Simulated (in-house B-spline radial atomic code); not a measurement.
# Binding energies in neutral francium

NIST's tabulated ground configuration is [Rn] 7s1; each binding energy is the energy of the ion with one electron taken from that subshell, relaxed, less that of the parent. Method: Dirac-Kohn-Sham PBE0, spherical fractional occupations, Fermi nucleus of rms radius 5.6951 fm. Calculated with a radial B-spline atomic code at the basis-set limit. Energies include first-order Breit, QED and recoil terms.

Caution: exact exchange at fractional occupations of open shells leaves self-interaction of up to several eV.

```csv
subshell,X-ray name,binding energy (eV),-ε (eV),relaxation (eV)
1s,K,101360,101284.6,-614.4
2s,L1,18585.9,18555.9,-109.6
2p1/2,L2,17928.6,17861.1,-144.9
2p3/2,L3,15032.4,14951.3,-126.8
3s,M1,4610.4,4596.3,-30.9
3p1/2,M2,4297.3,4279.5,-33.7
3p3/2,M3,3641.7,3617.3,-33.3
3d3/2,M4,3137.8,3103.2,-40.6
3d5/2,M5,3002.1,2965.5,-40.6
4s,N1,1132.8,1122.8,-14.0
4p1/2,N2,992.4,981.9,-14.0
4p3/2,N3,826.9,813.9,-14.7
4d3/2,N4,599.6,585.7,-14.6
4d5/2,N5,569,554.3,-15.0
4f5/2,N6,271.2,255.7,-15.2
4f7/2,N7,263.9,248.0,-15.3
5s,O1,235.1,228.4,-7.5
5p1/2,O2,182.6,176.0,-7.2
5p3/2,O3,147.3,140.0,-7.4
5d3/2,O4,70.18,63.58,-6.58
5d5/2,O5,65.31,58.54,-6.68
6s,P1,34.74,30.73,-4.11
6p1/2,P2,20.82,17.19,-3.68
6p3/2,P3,16.1,12.43,-3.66
7s,-,3.71,2.15,-1.56
```

Relaxation = -ε minus the binding energy without Breit, QED and recoil terms. With a density functional, K lines can miss by some tenths of a per cent, more in light atoms. For a density functional the relaxation so defined is negative, because -ε of a Kohn-Sham level is smaller than the binding energy.

Emission lines follow as differences of binding energies, with λ = 12398.42 eV·Å / E:

```csv
line,holes,energy (eV),wavelength (Å)
K-L3,1s → 2p3/2,86327.8,0.14362
K-L2,1s → 2p1/2,83431.6,0.14861
K-M3,1s → 3p3/2,97718.5,0.12688
L3-M5,2p3/2 → 3d5/2,12030.3,1.0306
L2-M4,2p1/2 → 3d3/2,14790.8,0.83825
L1-M3,2s → 3p3/2,14944.2,0.82965
L3-M1,2p3/2 → 3s,10422.0,1.1896
L2-N4,2p1/2 → 4d3/2,17329.0,0.71547
M5-N7,3d5/2 → 4f7/2,2738.2,4.5279
M4-N6,3d3/2 → 4f5/2,2866.6,4.3251
```

(1) What screening constant σ does Moseley's law, E = (3/4)·13.6057 eV·(Z - σ)², need for K-L3?

Moseley's non-relativistic formula needs a falling, then negative, screening constant for heavy elements, because relativity binds the 1s electron more strongly than the formula allows.

(2) What does it cost to remove both a 2s and a 4d3/2 electron?

(3) What does it cost to remove both a 3p3/2 and a 4p1/2 electron?

(4) What does it cost to remove both a 3d3/2 and a 5d3/2 electron?

## Answers

(1) σ = -4.98.

(2) 19231 eV, which is 45.86 eV more than the two single binding energies together.

(3) 4678.4 eV, which is 44.25 eV more than the two single binding energies together.

(4) 3226.8 eV, which is 18.85 eV more than the two single binding energies together.

Timing: 38 timed runs behind this took 1.4 to 1.8 s of wall time each (median 1.5 s), on one thread (processor not recorded).
